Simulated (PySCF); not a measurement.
Geometry:
| atom | x (Å) | y (Å) | z (Å) |
| --- | --- | --- | --- |
| Al1 | -0.541 | -0.317 | -1.272 |
| C2 | -0.872 | 1.221 | -2.437 |
| C3 | -0.855 | -2.207 | -1.670 |
| C4 | -1.430 | 0.103 | 0.576 |
| C5 | -2.572 | 0.187 | 1.018 |
| Al6 | 0.533 | 0.310 | 1.280 |
| C7 | 0.878 | -1.189 | 2.491 |
| C8 | 0.828 | 2.216 | 1.614 |
| C9 | 1.424 | -0.144 | -0.556 |
| C10 | 2.551 | -0.252 | -1.028 |
| H11 | -1.940 | 1.302 | -2.699 |
| H12 | -0.577 | 2.164 | -1.950 |
| H13 | -0.303 | 1.141 | -3.378 |
| H14 | -0.569 | -2.853 | -0.825 |
| H15 | -1.919 | -2.396 | -1.888 |
| H16 | -0.272 | -2.531 | -2.549 |
| H17 | -3.574 | 0.262 | 1.408 |
| H18 | 0.604 | -2.152 | 2.030 |
| H19 | 1.945 | -1.242 | 2.765 |
| H20 | 0.299 | -1.090 | 3.424 |
| H21 | 1.891 | 2.426 | 1.821 |
| H22 | 0.244 | 2.564 | 2.482 |
| H23 | 0.531 | 2.827 | 0.747 |
| H24 | 3.541 | -0.348 | -1.443 |

Geometry: PBE0-D3(BJ)/def2-SVP; GIAO shifts from PySCF 2.14.0 with density-fitted response routines, gas phase, non-relativistic, averaged over equivalent atoms.

At B3LYP/pcSseg-1 (pcSseg-2 on Al) (292 basis functions):
```csv
atoms,δ (ppm)
Al1/Al6,175.7
C5/C10,139.0
C4/C9,94.2
C2/C3/C7/C8,-5.5
H17/H24,3.32
H11/H12/H13/H14/H15/H16/H18/H19/H20/H21/H22/H23,-0.24
```

References, each an isolated molecule treated in the same way: 27Al (σref 571.15) vs [Al(H2O)6]3+; 13C (σref 179.24), 1H (σref 31.38) vs TMS.

Q: Estimate the result of repeating the calculation with PBE0/pcSseg-1 (pcSseg-2 on Al).

A: 
| atoms | δ at PBE0/pcSseg-1 (pcSseg-2 on Al) | change |
| --- | --- | --- |
| Al1/Al6 | 171.4 | -4.3 |
| C5/C10 | 141.6 | +2.6 |
| C4/C9 | 95.0 | +0.8 |
| C2/C3/C7/C8 | -5.5 | +0.0 |
| H17/H24 | 3.42 | +0.10 |
| H11/H12/H13/H14/H15/H16/H18/H19/H20/H21/H22/H23 | -0.23 | +0.01 |

Shifts are taken against calculated references (same method and geometry level): 27Al (576.18 ppm) against [Al(H2O)6]3+; 13C (184.41 ppm) and 1H (31.27 ppm) against TMS.

The largest change is at Al1/Al6 (aluminium bonded to 4 C). Cost: 292 basis functions. The order of the carbon signals is the same at both levels.

Wall time of the runs with 24 atoms in the input: B3LYP/pcSseg-1 Al:pcSseg-2 NMR shielding, 38 s; PBE0/pcSseg-1 Al:pcSseg-2 NMR shielding, 47 s. They ran on 2 threads of Intel Xeon 6975P-C. Each time covers all that its run computed. The hosts were shared, so the times are rough.
